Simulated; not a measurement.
Reactions of C2H6ClNSi, SMILES `CN(C)[Si]Cl`.

Gas-phase electronic energies from the program, PBE0-D4/def2-TZVP geometries. CBS: MP2 limit from def2 TZ/QZ plus the TZ coupled-cluster correction, frozen cores. This one scheme is used for every species, atoms too. No spin–orbit coupling; open shells (•) take unrestricted orbitals. Spin–orbit coupling would lower the free atoms: a little for C, Cl, Si. Elements past krypton have def2 core potentials. Bonds to In are less sure, by a few kJ/mol each and by 10 to 20 or more in all where they break to atoms, as the def2 sets lack core-valence functions. One conformer a species, not always the lowest.

Order these by ΔE at CCSD(T)/CBS, lowest first. (Estimate.)
A. `CN(C)[Si]Cl` + `[SiH3]N[SiH3]` → `[SiH3]N([SiH3])[Si]Cl` + dimethylamine
B. `CN(C)[Si]Cl` → `[SiH]Cl` + `C=NC`
C. `CN(C)[Si]Cl` → `C=C[SiH](N)Cl`
D. `CN(C)[Si]Cl` + H₂ → `CN(C)[SiH]` + HCl
E. `CN(C)[Si]Cl` + `C[N](C)[In]([OH])[Cl]` → `CN(C)[Si]O` + `C[N](C)[In]([Cl])[Cl]`
F. `CN(C)[Si]Cl` → 2 C• + Cl• + 6 H• + N• + Si•
G. `CN(C)[Si]Cl` + H–F → `CN(C)[Si]F` + HCl
H. `CN(C)[Si]Cl` + NH₃ → `CN(C)[Si]N` + HCl

C (-88.9 kJ/mol), E (-72.6 kJ/mol), G (-33.6 kJ/mol), A (+9.8 kJ/mol), H (+52.2 kJ/mol), D (+120.6 kJ/mol), B (+254.8 kJ/mol), F (+4056.7 kJ/mol).

Largest T1 diagnostic: 0.015, for `CN(C)[SiH]`.

Wall times of runs on species here: PBE0-D4/def2-TZVP vibrational analysis (16 runs), 0.15 s to 3.4 min each. They ran on 2 to 4 threads of various AMD EPYC, Arm Neoverse and Intel Xeon processors (where recorded), plus one NVIDIA H100 GPU for one of the runs. Some shared hosts and GPUs; development build.
